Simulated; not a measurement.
The numbers below are computed, except where a source is named.
He II, configuration 1s1 (the NIST ground configuration).

Code: a radial shooting solver on a logarithmic mesh with Libxc functionals. Model: non-relativistic Kohn-Sham, exchange-only B88, spin-polarised, spherical densities, point nucleus; open shells are filled with parallel spins first.

Energy parts (eV):
| part | energy |
|---|---|
| total | -54.290 |
| kinetic | 54.290 |
| electron-nucleus | -108.695 |
| Hartree | 16.873 |
| exchange | -16.758 |

Orbitals (lengths in bohr, moments of r in powers of bohr):
orbital  occ.  eigenvalue (eV)     <r>
1s up       1         -41.8935  0.7590

The highest occupied level is 1s up at -41.894 eV. The electron density at the nucleus is 2.615 e/bohr^3.

The run behind this took 0.07 s (wall time) on one thread (processor not recorded).
